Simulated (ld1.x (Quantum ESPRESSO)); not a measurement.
## Logarithmic derivatives: La (Z = 57), TM

lanthanum, norm-conserving Troullier–Martins (Kleinman–Bylander form), made with ld1.x (Quantum ESPRESSO) 7.5 (PBE, scalar-relativistic). Core [Kr] 4d10 5s2, reference 4f0 5p6 5d1 6s1 6p0 (charge +1). Waves: 6s (bound): rc 3.75 bohr; 5p (bound): rc 1.85 bohr; 5d (bound): rc 2.30 bohr; 4f (bound, empty): rc 1.50 bohr. Local part: all-electron potential smoothed inside 1.15 bohr (lloc = -1). Core correction: a·sin(br)/r model core inside 1.50 bohr.

The phase is arctan(r·u′/u) with u = r·R(r), unwrapped; energies in Ry, scanned from -4 to 5 Ry. A pole is an energy at which the radial function vanishes at the test radius. The pseudo phase is shifted by a multiple of π to meet the all-electron one at the reference energy, and phase errors are pseudo minus all-electron; the curves can meet again beyond the range given. Levels narrower than the energy grid can be missing from the lists of poles. n/a: not evaluated, since a narrow level or a reset projector energy made the automatic matching unsafe.

```csv
channel,radius (bohr),reference energy (Ry),"poles, all-electron","poles, pseudo",unbroken range about the reference energy with phases within 0.05 rad,phase error 1 Ry above the reference energy (rad)
s,4.06,-0.61,"0.27, 4.22","0.18, 2.13",n/a,n/a
p,4.06,-2.07,"-2.05, 0.97","-2.05, 0.98",the whole range,+0.000
d,4.06,-0.63,"-0.41, 2.31","-0.42, 1.69, 3.04",below 0.4,-0.032
f,4.06,-0.75,"-0.73, 1.31, 4.32","-0.73, 1.32, 4.44",below 2.3,+0.009
```

Note: ghost states, extra bound levels that the all-electron valence spectrum of the same l lacks: s at -370.5 eV, s at -80.3 eV, p at -76.7 eV. A true bound ghost makes a file unfit for plane-wave use.

Phases in the f channel:

```tsv
E (Ry)	all-electron	pseudo
-4.00	1.446	1.446
-3.76	1.442	1.442
-3.52	1.438	1.438
-3.28	1.433	1.433
-3.04	1.428	1.428
-2.80	1.421	1.421
-2.56	1.414	1.414
-2.32	1.406	1.406
-2.08	1.397	1.397
-1.84	1.385	1.385
-1.60	1.371	1.371
-1.36	1.353	1.353
-1.12	1.327	1.327
-0.88	1.271	1.271
-0.64	-1.820	-1.819
-0.40	-1.911	-1.911
-0.16	-2.026	-2.025
0.08	-2.281	-2.278
0.32	-3.091	-3.077
0.56	-4.133	-4.123
0.80	-4.479	-4.474
1.04	-4.621	-4.617
1.28	-4.704	-4.700
1.52	-4.768	-4.763
1.76	-4.831	-4.824
2.00	-4.913	-4.899
2.24	-5.058	-5.025
2.48	-5.483	-5.351
2.72	-6.864	-6.571
2.96	-7.473	-7.398
3.20	-7.646	-7.614
3.44	-7.727	-7.707
3.68	-7.775	-7.761
3.92	-7.810	-7.798
4.16	-7.837	-7.826
4.40	-7.861	-7.850
4.64	-7.884	-7.872
4.88	-7.907	-7.893
```

The run behind this needed 3.1 s on one thread (processor not recorded).
